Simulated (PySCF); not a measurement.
Members of one series of related molecules.

All values: PBE0/pcSseg-1 (PySCF) at GFN2-xTB geometries, gas phase, one conformer each.

Question: Rank by HOMO–LUMO gap, lowest first.
A. `C=N[SiH2][Si@H](NC)OC`
B. `C=N[SiH2][Si@@H](C#N)OC`
C. `C=N[SiH2][Si@@H](OC)O[SiH3]`
D. `C=N[SiH2][Si@H](OC)N(C)C`
E. `C=N[SiH2][Si@H](N=C)OC`

Answer: D (5.22 eV), A (5.58 eV), E (5.75 eV), B (5.92 eV), C (6.07 eV).

Question: Rank by the highest Hirshfeld charge on any atom, lowest value first.
A. `C=N[SiH2][Si@H](N=C)OC`
B. `C=N[SiH2][Si@@H](OC)O[SiH3]`
C. `C=N[SiH2][SiH2]OC`
D. `C=N[SiH2][Si@@H](C#N)OC`
E. `C=N[SiH2][Si@@H](C=O)OC`

Answer: C (+0.314 e), E (+0.330 e), A (+0.351 e), D (+0.370 e), B (+0.389 e).

Question: Rank by the lowest IAO charge on any atom, lowest value first.
A. `C=N[SiH2][Si@H](NC)OC`
B. `C=N[SiH2][Si@@H](OC)O[SiH3]`
C. `C=N[SiH2][Si@H](OC)C(N)=O`
D. `C=N[SiH2][Si@H](OC)C[SiH3]`

Answer: B (-0.888 e), D (-0.825 e), A (-0.681 e), C (-0.647 e).

All values together:

```tsv
SMILES	change	formula	μ (D)	HOMO (eV)	LUMO (eV)	lowest IAO charge (e)	highest IAO charge (e)	lowest Hirshfeld charge (e)	highest Hirshfeld charge (e)
C=N[SiH2][SiH2]OC	parent	C2H9NOSi2	1.15	-7.01	-0.98	-0.639 (O)	+0.734 (Si)	-0.233 (N/O)	+0.314 (Si)
C=N[SiH2][Si@@H](OC)O[SiH3]	H on Si replaced by OSiH3	C2H11NO2Si3	1.75	-6.87	-0.80	-0.888 (O)	+1.075 (Si)	-0.303 (O)	+0.389 (Si)
C=N[SiH2][Si@@H](C=O)OC	H on Si replaced by CHO	C3H9NO2Si2	3.85	-6.78	-1.48	-0.638 (O)	+0.827 (Si)	-0.224 (O)	+0.330 (Si)
C=N[SiH2][Si@H](N=C)OC	H on Si replaced by N=CH2	C3H10N2OSi2	1.44	-6.84	-1.09	-0.646 (O)	+0.972 (Si)	-0.234 (N/O)	+0.351 (Si)
C=N[SiH2][Si@@H](C#CC)OC	H on Si replaced by propynyl	C5H11NOSi2	2.91	-6.80	-0.73	-0.641 (O)	+0.874 (Si)	-0.233 (N)	+0.338 (Si)
C=N[SiH2][Si@H](NC)OC	H on Si replaced by NHCH3	C3H12N2OSi2	1.73	-6.43	-0.85	-0.681 (N)	+1.005 (Si)	-0.248 (N)	+0.355 (Si)
C=N[SiH2][Si@@H](C[SiH3])OC	H on Si replaced by CH2SiH3	C3H13NOSi3	0.67	-6.97	-0.98	-0.825 (C)	+0.877 (Si)	-0.248 (C)	+0.333 (Si)
C=N[SiH2][Si@@H](C#N)OC	H on Si replaced by CN	C3H8N2OSi2	2.42	-7.22	-1.30	-0.637 (O)	+0.855 (Si)	-0.234 (N)	+0.370 (Si)
C=N[SiH2][Si@H](OC)N(C)C	H on Si replaced by NMe2	C4H14N2OSi2	1.03	-6.11	-0.89	-0.638 (O)	+0.996 (Si)	-0.224 (N)	+0.358 (Si)
C=N[SiH2][Si@H](OC)C(N)=O	H on Si replaced by CONH2	C3H10N2O2Si2	3.83	-6.76	-1.13	-0.647 (O)	+0.815 (Si)	-0.307 (O)	+0.328 (Si)
C=N[SiH2][Si@H](OC)C(=O)OC	H on Si replaced by COOCH3	C4H11NO3Si2	2.39	-6.81	-0.81	-0.643 (O)	+0.828 (Si)	-0.259 (O)	+0.332 (Si)
```

Conformers: `[CH2:1]=[N:2][SiH2:3][SiH2:4][O:5][CH3:6]` with C1–N2–Si3–Si4 -113°, N2–Si3–Si4–O5 167°, Si3–Si4–O5–C6 56°; `[CH2:1]=[N:2][SiH2:3][Si@@H:4]([O:5][CH3:6])[O:7][SiH3:8]` with C1–N2–Si3–Si4 109°, N2–Si3–Si4–O5 -176°, Si3–Si4–O5–C6 171°, Si3–Si4–O7–Si8 -8°; `[CH2:1]=[N:2][SiH2:3][Si@@H:4]([CH:5]=[O:6])[O:7][CH3:8]` with C1–N2–Si3–Si4 -113°, N2–Si3–Si4–C5 -162°, Si3–Si4–C5–O6 -59°, Si3–Si4–O7–C8 54°; `[CH2:1]=[N:2][SiH2:3][Si@H:4]([N:5]=[CH2:6])[O:7][CH3:8]` with C1–N2–Si3–Si4 -116°, N2–Si3–Si4–N5 -118°, Si3–Si4–N5–C6 100°, Si3–Si4–O7–C8 166°; `[CH2:1]=[N:2][SiH2:3][Si@@H:4]([C:5]#[C:6][CH3:7])[O:8][CH3:9]` with C1–N2–Si3–Si4 -114°, N2–Si3–Si4–C5 72°, Si3–Si4–O8–C9 -176°; `[CH2:1]=[N:2][SiH2:3][Si@H:4]([NH:5][CH3:6])[O:7][CH3:8]` with C1–N2–Si3–Si4 -111°, N2–Si3–Si4–N5 -72°, Si3–Si4–N5–C6 59°, Si3–Si4–O7–C8 -63°; `[CH2:1]=[N:2][SiH2:3][Si@@H:4]([CH2:5][SiH3:6])[O:7][CH3:8]` with C1–N2–Si3–Si4 103°, N2–Si3–Si4–C5 -108°, Si3–Si4–C5–Si6 58°, Si3–Si4–O7–C8 51°; `[CH2:1]=[N:2][SiH2:3][Si@@H:4]([C:5]#[N:6])[O:7][CH3:8]` with C1–N2–Si3–Si4 -117°, N2–Si3–Si4–C5 64°, Si3–Si4–O7–C8 -175°; `[CH2:1]=[N:2][SiH2:3][Si@H:4]([O:5][CH3:6])[N:7]([CH3:8])[CH3:9]` with C1–N2–Si3–Si4 -119°, N2–Si3–Si4–O5 160°, Si3–Si4–O5–C6 57°, Si3–Si4–N7–C8 145°; `[CH2:1]=[N:2][SiH2:3][Si@H:4]([O:5][CH3:6])[C:7]([NH2:8])=[O:9]` with C1–N2–Si3–Si4 -113°, N2–Si3–Si4–O5 -49°, Si3–Si4–O5–C6 55°, Si3–Si4–C7–N8 117°, Si4–C7–N8–H 4° and 179°; `[CH2:1]=[N:2][SiH2:3][Si@H:4]([O:5][CH3:6])[C:7](=[O:8])[O:9][CH3:10]` with C1–N2–Si3–Si4 -112°, N2–Si3–Si4–O5 -174°, Si3–Si4–O5–C6 -176°, Si3–Si4–C7–O8 -26°, Si4–C7–O9–C10 -179°.

Q: Give the shifts from the parent, `C=N[SiH2][SiH2]OC`.

A: 
```csv
SMILES,change in μ (D),change in HOMO (eV),change in LUMO (eV)
C=N[SiH2][Si@@H](OC)O[SiH3],+0.60,+0.14,+0.18
C=N[SiH2][Si@@H](C=O)OC,+2.70,+0.23,-0.50
C=N[SiH2][Si@H](N=C)OC,+0.29,+0.17,-0.11
C=N[SiH2][Si@@H](C#CC)OC,+1.76,+0.21,+0.25
C=N[SiH2][Si@H](NC)OC,+0.58,+0.58,+0.13
C=N[SiH2][Si@@H](C[SiH3])OC,-0.48,+0.04,0.00
C=N[SiH2][Si@@H](C#N)OC,+1.27,-0.21,-0.32
C=N[SiH2][Si@H](OC)N(C)C,-0.12,+0.90,+0.09
C=N[SiH2][Si@H](OC)C(N)=O,+2.68,+0.25,-0.15
C=N[SiH2][Si@H](OC)C(=O)OC,+1.24,+0.20,+0.17
```

Time and hardware: 11 timed runs behind this (PBE0/pcSseg-1 NMR shielding; inputs of 15 to 23 atoms) took 45 s to 2.3 min of wall time each (median 76 s), on one thread of various Arm Neoverse and Intel Xeon processors. The hosts were shared with other jobs, which can slow a run.
